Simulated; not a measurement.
Polarisability of the rutherfordium ion Rf2+, [Rn] 5f14 7s2, at imaginary frequency. Method: scalar-relativistic Kohn-Sham, exchange-only LDA, spin-polarised, spherical densities, finite nucleus; Fermi nuclear charge, rms radius 5.95 fm (estimated from 0.836 A^(1/3) + 0.57 fm); computed with a radial shooting solver on a logarithmic mesh with Libxc functionals. Response by self-consistent Sternheimer equations with the Hartree and adiabatic exchange-only LDA kernel, the relativistic mass of each level held fixed and spin-orbit coupling left out.

| w (hartree) | alpha1(iw) (bohr^3) | alpha2(iw) (bohr^5) |
|---|---|---|
| 0.00266 | 28.02 | 383.4 |
| 0.0143 | 27.97 | 378.4 |
| 0.0360 | 27.71 | 353.5 |
| 0.0697 | 26.90 | 296.8 |
| 0.118 | 25.06 | 225.1 |
| 0.186 | 21.83 | 165.5 |
| 0.280 | 17.44 | 122.8 |
| 0.413 | 12.84 | 89.76 |
| 0.605 | 8.959 | 61.85 |
| 0.892 | 6.090 | 39.18 |
| 1.35 | 4.022 | 22.67 |
| 2.12 | 2.476 | 11.84 |
| 3.59 | 1.322 | 5.297 |
| 6.94 | 0.5340 | 1.792 |
| 17.5 | 0.1222 | 0.3435 |

Static values: alpha1 = 28.02 bohr^3 (4.152 angstrom^3; uncoupled 49.33), alpha2 = 383.5 bohr^5, alpha3 = 2193 bohr^7. C6 = 243.4, C8 = 10430, triple-dipole C9 = 4617 atomic units. One-pole (London) frequency 4 C6 / (3 alpha1^2) = 0.413 hartree, against 0.717 for minus the highest occupied eigenvalue.

The run behind this needed 10 s of wall time on one thread (processor not recorded).
